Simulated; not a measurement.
All-electron atom: Po61+ in [Ar] 3d5. Calculated with a radial shooting solver on a logarithmic mesh with Libxc functionals: Dirac Kohn-Sham, exchange-only PBE, spin-unpolarised, spherical densities, finite nucleus; open shells fill j = l - 1/2 first; Fermi nuclear charge, rms radius 5.5628 fm.

Radial electron density D(r) = 4 pi r^2 rho(r):

| r (bohr) | D(r) (e/bohr) |
|---|---|
| 0.001967 | 35.38 |
| 0.002442 | 45.98 |
| 0.00303 | 58.60 |
| 0.003761 | 72.93 |
| 0.004668 | 88.15 |
| 0.005793 | 102.9 |
| 0.00719 | 115.0 |
| 0.008923 | 122.5 |
| 0.01107 | 123.7 |
| 0.01374 | 119.0 |
| 0.01706 | 111.9 |
| 0.02117 | 108.4 |
| 0.02628 | 114.5 |
| 0.03261 | 130.4 |
| 0.04047 | 146.8 |
| 0.05023 | 148.7 |
| 0.06284 | 128.2 |
| 0.07799 | 100.7 |
| 0.0968 | 89.10 |
| 0.1201 | 96.43 |
| 0.1491 | 96.93 |
| 0.1851 | 70.96 |
| 0.2297 | 33.57 |
| 0.285 | 9.402 |
| 0.3538 | 1.406 |
| 0.4391 | 0.09813 |
| 0.5449 | 0.002704 |

D(r) has 3 maxima, at r = 0.0103, 0.0460, 0.135 bohr, and minima at 0.0208, 0.0968 bohr, inside which lie 2.06, 11.21 electrons.

The calculation behind this took 0.05 s of wall time on one thread (processor not recorded).
